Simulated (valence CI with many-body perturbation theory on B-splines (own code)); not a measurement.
Ts CIII: calculated level list

Computed by configuration interaction combined with many-body perturbation theory (CI+MBPT): five valence electrons over a frozen Dirac-Fock core [Ne], a basis of 9 s, 9 p, 8 d, 6 f, 3 g, 1 h functions for each j, with the one-electron correlation potential Σ1, the two-electron term Σ2, the three-electron term Σ3, Breit, model QED; selected CI, second order for the rest (own B-spline code, finite nucleus).

The last digits are not significant, and no measured levels were compared; by estimate large intervals hold to a few tenths of a per cent, small ones and those within an open d or f shell to about a per cent. Among the levels kept, up to 630 cm⁻¹ of a level comes from second order outside the variational space, and about a tenth of that is noise between levels of different J, which matters for small intervals. The start configuration was taken from a lighter ion of the sequence.

Levels 46 to 53 of 53, with energies above the lowest level, (3s^2 3p1/2^2 3p3/2) J=3/2. "Leading %" is the weight of the configuration and term that name the level; weights of strongly mixed levels are sums over their largest components and can fall short. In the jj column 3d3/2^4 stands for four electrons in 3d with j = 3/2.

| No. | Configuration | Term | J | E (eV) | Leading % | g | Leading jj |
| --- | --- | --- | --- | --- | --- | --- | --- |
| 46 | 3s2 3p 3d2 | 4G° | 7/2 | 5355.0 | 49 | 0.991 | 3s^2 3p1/2 3d3/2 3d5/2 (97 %) |
| 47 | 3s2 3p 3d2 | 4G° | 5/2 | 5364.5 | 18 | 1.024 | 3s^2 3p1/2 3d3/2 3d5/2 (81 %) |
| 48 | 3s2 3p 3d2 | 4D° | 3/2 | 5373.0 | 43 | 1.112 | 3s^2 3p1/2 3d3/2 3d5/2 (98 %) |
| 49 | 3s2 3p 3d2 | 2H° | 9/2 | 5376.8 | 57 | 0.973 | 3s^2 3p1/2 3d3/2 3d5/2 (100 %) |
| 50 | 3s2 3p 3d2 | 4P° | 1/2 | 5380.3 | 47 | 1.716 | 3s^2 3p1/2 3d3/2 3d5/2 (95 %) |
| 51 | 3s2 3p 3d2 | 4D° | 5/2 | 5456.7 | 14 | 1.121 | 3s^2 3p1/2 3d3/2 3d5/2 (77 %) |
| 52 | 3s2 3p 3d2 | 2F° | 7/2 | 5459.9 | 43 | 1.081 | 3s^2 3p1/2 3d3/2 3d5/2 (85 %) |
| 53 | 3s2 3p 3d2 | 2P° | 3/2 | 5473.8 | 25 | 1.288 | 3s^2 3p1/2 3d3/2 3d5/2 (82 %) |

Timing: the calculation behind this took 2.4 min (wall time) on one thread of Intel Xeon Platinum 8559C (Emerald Rapids). The host was shared, so the time is rough.
